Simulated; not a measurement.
C₁₂H₁₀N₂O₂Ta⁻, that is TaCp2(NCO)2 with one electron more. Total charge -1; triplet. Geometry PBE-D4/def2-SVP, that of the neutral doublet; atoms count from 1.

Cartesian coordinates in Å:
```
Ta 0.030 0.037 0.052
C -0.382 0.206 -2.302
C 0.923 0.746 -2.059
C 0.743 1.959 -1.310
C -0.644 2.152 -1.091
C -1.354 1.063 -1.680
H -0.600 -0.674 -2.916
H 1.877 0.344 -2.419
H 1.545 2.599 -0.926
H -1.089 2.959 -0.501
H -2.442 0.929 -1.685
C -0.870 -2.089 -0.580
C -1.554 -1.680 0.612
C -0.594 -1.708 1.680
C 0.655 -2.116 1.150
C 0.509 -2.334 -0.253
H -1.338 -2.252 -1.556
H -2.620 -1.443 0.707
H -0.782 -1.413 2.717
H 1.595 -2.177 1.711
H 1.295 -2.666 -0.941
N 1.873 0.438 0.858
C 2.925 0.729 1.383
O 3.973 1.000 1.883
N -0.781 1.157 1.568
C -1.221 1.799 2.495
O -1.670 2.432 3.402
```

In the def2 sets Ta takes a core potential; there is no spin–orbit coupling. Single mean-field runs in def2-TZVP are fitted with def2-universal-jkfit. The highest occupied level of the charge -1 triplet lies above zero (up to 1.75 eV). By energy differences it is unbound by 0.41 eV (vertical, to the charge 0 doublet, at PBE0-D4/def2-TZVP) and held by the finite basis. At PBE0-D4/def2-TZVP a singlet of charge -1 lies 1.48 eV below the triplet at the same geometry.

**Question.** Estimate the Mulliken populations from the PBE0/def2-TZVP orbitals of the program.

**Answer.** 
| atom | charge (e) | spin (α − β) | d electrons |
| --- | --- | --- | --- |
| Ta1 | 0.71 | 1.34 | 3.08 |
| C2 | -0.20 | 0.05 | – |
| C3 | -0.16 | 0.03 | – |
| C4 | -0.15 | 0.01 | – |
| C5 | -0.15 | 0.11 | – |
| C6 | -0.19 | 0.05 | – |
| H7 | 0.09 | 0.01 | – |
| H8 | 0.10 | 0.00 | – |
| H9 | 0.12 | 0.00 | – |
| H10 | 0.11 | -0.01 | – |
| H11 | 0.09 | 0.00 | – |
| C12 | -0.20 | 0.05 | – |
| C13 | -0.16 | 0.03 | – |
| C14 | -0.15 | 0.01 | – |
| C15 | -0.14 | 0.10 | – |
| C16 | -0.19 | 0.05 | – |
| H17 | 0.09 | 0.01 | – |
| H18 | 0.10 | 0.00 | – |
| H19 | 0.12 | 0.00 | – |
| H20 | 0.11 | 0.00 | – |
| H21 | 0.09 | 0.00 | – |
| N22 | -0.33 | -0.07 | – |
| C23 | 0.20 | 0.10 | – |
| O24 | -0.39 | 0.05 | – |
| N25 | -0.33 | -0.07 | – |
| C26 | 0.20 | 0.10 | – |
| O27 | -0.39 | 0.05 | – |
Mulliken values and Mayer orders depend strongly on the basis.

**Question.** Where does the spin sit?

**Answer.** Summed by element: Ta 1.34, C 0.68, H 0.02, N -0.13, O 0.10, of 2 unpaired in all. Largest on single atoms: Ta1 1.34, C5 0.11, C23 0.10.

**Question.** And the Mayer bond orders between bonded heavy atoms (over 0.3)?

**Answer.** Ta1–C3 0.42 (2.40 Å); Ta1–C4 0.35 (2.46 Å); Ta1–C6 0.38 (2.44 Å); Ta1–C13 0.41 (2.40 Å); Ta1–C14 0.35 (2.47 Å); Ta1–C16 0.38 (2.44 Å); Ta1–N22 0.86 (2.05 Å); Ta1–N25 0.86 (2.05 Å); C2–C3 1.25 (1.43 Å); C2–C6 1.31 (1.44 Å); C3–C4 1.28 (1.44 Å); C4–C5 1.34 (1.42 Å); C5–C6 1.27 (1.43 Å); C12–C13 1.25 (1.43 Å); C12–C16 1.31 (1.44 Å); C13–C14 1.28 (1.44 Å); C14–C15 1.34 (1.42 Å); C15–C16 1.28 (1.43 Å); N22–C23 2.09 (1.21 Å); C23–O24 1.95 (1.19 Å); N25–C26 2.09 (1.21 Å); C26–O27 1.95 (1.19 Å).
